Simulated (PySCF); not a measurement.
These 2 structures share the formula C6H4BF3. The calculation used PySCF, PBE0-D3(BJ)/def2-SVP geometry optimisation, gas phase. Energies are electronic, without zero-point or thermal terms, for one conformer each. No frequencies were run at this level. Point groups hold within 0.08 Å.

Question: Order them by energy at this level, lowest first, and give relative energies in kcal/mol.
A. `c1(cc(F)ccc1)B(F)F`
B. `FB(F)c1ccc(cc1)F`

Answer: B (0.0), A (0.9).

Neighbours under 2.5 kcal/mol apart (FB(F)c1ccc(F)cc1 and FB(F)c1cccc(F)c1) can change places with a better method, another conformer or zero-point energy.

```csv
SMILES,E (Eh),E rel (kcal/mol),dipole (D),point group,"A, B, C (MHz)"
FB(F)c1ccc(F)cc1,-554.57106,0.0,1.03,C2v,"3679, 705.0, 591.6"
FB(F)c1cccc(F)c1,-554.56955,0.9,1.90,Cs,"2557, 843.0, 634.0"
```

Q: As an exercise, what shares would exp(−E/RT) give at 298.15 K from these electronic energies alone (no entropy, no degeneracies)?

A: RT = 0.592 kcal/mol: FB(F)c1ccc(F)cc1 83.2 %, FB(F)c1cccc(F)c1 16.8 %.

Cost: of two timed runs behind this (PBE0-D3(BJ)/def2-SVP geometry optimisation; inputs of 14 atoms), the shorter took 2.7 min of wall time and the longer 2.9 min, on one thread of Arm Neoverse V1 (where recorded). Some hosts were shared, so the times are rough.
